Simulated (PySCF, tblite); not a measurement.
Isomers of C6H10FN3. Calculated harmonic vibrations of the isolated species, GFN2-xTB (tblite), most abundant isotopes, no scaling. The method is semi-empirical: single wavenumbers can be off by several per cent or more. One conformer each.

Electronic energies: PBE0/pcSseg-1 single points on the GFN2-xTB geometries (PySCF, gas phase).

```json
{"SMILES": "CC(C)(C)n1nncc1F", "electronic energy, lowest = 0 (kcal/mol)": "9.4"}
{"SMILES": "CC(C)(C)n1cc(F)nn1", "electronic energy, lowest = 0 (kcal/mol)": "5.5"}
{"SMILES": "CC[C@@H](C)n1ncc(F)n1", "electronic energy, lowest = 0 (kcal/mol)": "0.0"}
{"SMILES": "Cc1c(F)nnn1C(C)C", "electronic energy, lowest = 0 (kcal/mol)": "1.9"}
{"SMILES": "CC(C)Cn1cc(F)nn1", "electronic energy, lowest = 0 (kcal/mol)": "7.6"}
{"SMILES": "CCCCn1cc(F)nn1", "electronic energy, lowest = 0 (kcal/mol)": "8.6"}
```

**Question.** How do GFN2-xTB zero-point energies change the relative energies?

**Answer.** 
```json
{"SMILES": "CC[C@@H](C)n1ncc(F)n1", "ZPE (kcal/mol)": "101.3", "of it from modes above 1550 cm⁻¹": "43.5", "electronic (kcal/mol)": "0.0", "with ZPE, lowest = 0 (kcal/mol)": "0.0", "lowest mode (cm⁻¹)": "34", "rings": "1"}
{"SMILES": "Cc1c(F)nnn1C(C)C", "ZPE (kcal/mol)": "100.6", "of it from modes above 1550 cm⁻¹": "45.6", "electronic (kcal/mol)": "1.9", "with ZPE, lowest = 0 (kcal/mol)": "1.2", "lowest mode (cm⁻¹)": "11", "rings": "1"}
{"SMILES": "CC(C)(C)n1cc(F)nn1", "ZPE (kcal/mol)": "100.8", "of it from modes above 1550 cm⁻¹": "43.8", "electronic (kcal/mol)": "5.5", "with ZPE, lowest = 0 (kcal/mol)": "4.9", "lowest mode (cm⁻¹)": "22", "rings": "1"}
{"SMILES": "CC(C)Cn1cc(F)nn1", "ZPE (kcal/mol)": "101.2", "of it from modes above 1550 cm⁻¹": "43.4", "electronic (kcal/mol)": "7.6", "with ZPE, lowest = 0 (kcal/mol)": "7.4", "lowest mode (cm⁻¹)": "39", "rings": "1"}
{"SMILES": "CCCCn1cc(F)nn1", "ZPE (kcal/mol)": "101.4", "of it from modes above 1550 cm⁻¹": "43.2", "electronic (kcal/mol)": "8.6", "with ZPE, lowest = 0 (kcal/mol)": "8.7", "lowest mode (cm⁻¹)": "26", "rings": "1"}
{"SMILES": "CC(C)(C)n1nncc1F", "ZPE (kcal/mol)": "100.8", "of it from modes above 1550 cm⁻¹": "46.1", "electronic (kcal/mol)": "9.4", "with ZPE, lowest = 0 (kcal/mol)": "8.9", "lowest mode (cm⁻¹)": "51", "rings": "1"}
```

The zero-point energies span 0.8 kcal/mol, from `Cc1c(F)nnn1C(C)C` to `CCCCn1cc(F)nn1`. The order is unchanged.

**Question.** And how do the electronic energies of GFN2-xTB itself compare?

**Answer.** `CC[C@@H](C)n1ncc(F)n1` 0.0; `Cc1c(F)nnn1C(C)C` 0.7; `CC(C)(C)n1cc(F)nn1` 3.1; `CC(C)Cn1cc(F)nn1` 6.5; `CCCCn1cc(F)nn1` 8.2; `CC(C)(C)n1nncc1F` 4.1 kcal/mol, lowest = 0. Against the energies above, taken from the same isomer `CC[C@@H](C)n1ncc(F)n1`, the largest difference is 5.3 kcal/mol.

**Question.** What do entropy and thermal enthalpy add at 298.15 K and 1 bar (rigid rotor, harmonic oscillator, one conformer each)?

**Answer.** 
```json
{"SMILES": "CC[C@@H](C)n1ncc(F)n1", "point group": "C1", "symmetry number": "1", "S (cal/(mol K))": "99.7", "H − H(0) (kcal/mol)": "6.91", "ZPE + H − H(0) − TS (kcal/mol)": "78.5"}
{"SMILES": "CC(C)Cn1cc(F)nn1", "point group": "C1", "symmetry number": "1", "S (cal/(mol K))": "99.4", "H − H(0) (kcal/mol)": "6.86", "ZPE + H − H(0) − TS (kcal/mol)": "78.4"}
{"SMILES": "CCCCn1cc(F)nn1", "point group": "C1", "symmetry number": "1", "S (cal/(mol K))": "101.1", "H − H(0) (kcal/mol)": "6.83", "ZPE + H − H(0) − TS (kcal/mol)": "78.1"}
{"SMILES": "CC(C)(C)n1nncc1F", "point group": "Cs", "symmetry number": "1", "S (cal/(mol K))": "96.9", "H − H(0) (kcal/mol)": "6.91", "ZPE + H − H(0) − TS (kcal/mol)": "78.8"}
```

Not tabulated: `Cc1c(F)nnn1C(C)C` (lowest mode only 11 cm⁻¹); `CC(C)(C)n1cc(F)nn1` (lowest mode only 22 cm⁻¹).

Wall time of the runs with 20 atoms in the input, where recorded: PBE0/pcSseg-1 NMR shielding in PySCF (6 runs), 50 s to 2.4 min each. They ran on one thread of Arm Neoverse V1 (where recorded). Some hosts were shared with other jobs.
